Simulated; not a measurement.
Values are calculated unless marked as measured or tabulated.
The curium ion Cm50+, 46 electrons, occupied as [Kr] 4d10.

Code: a radial shooting solver on a logarithmic mesh with Libxc functionals. Model: scalar-relativistic Kohn-Sham, BLYP, spin-polarised, spherical densities, finite nucleus; Fermi nuclear charge, rms radius 5.8153 fm.

Energy parts (eV):
part                       energy
total                  -802579.11
kinetic                 969166.60
electron-nucleus      -1931921.37
Hartree                 171338.16
exchange-correlation    -11162.50

Orbitals (lengths in bohr, moments of r in powers of bohr; r(90%) holds 90 % of the orbital's charge):
orbital  occ.  eigenvalue (eV)      <r^2>  r(90%)       <r^4>
1s          2        -131135.5  0.0002317  0.0238   1.557e-07
2s          2        -26896.06   0.003441  0.0841  0.00002086
2p          6        -22452.05   0.003148  0.0830  0.00001984
3s          2        -8659.205    0.02175   0.202   0.0007105
3p          6        -7430.943    0.02357   0.213   0.0008622
3d         10        -6447.652    0.01959   0.200   0.0006582
4s          2        -3796.168    0.08949   0.400     0.01119
4p          6        -3359.447     0.1012   0.427     0.01446
4d         10        -2972.159     0.1024   0.436     0.01535

The highest occupied level is 4d at -2972.2 eV. Summed over all electrons, <r^2> = 2.217 bohr^2, which gives a Langevin (diamagnetic) susceptibility term of -1.76 x 10^-6 cm^3/mol. The density falls to 0.001 e/bohr^3 at r = 0.86 bohr. The electron density at the nucleus is 9.645e+06 e/bohr^3 (large components only).

Timing: the calculation behind this took 0.22 s (wall time) on one thread (processor not recorded).
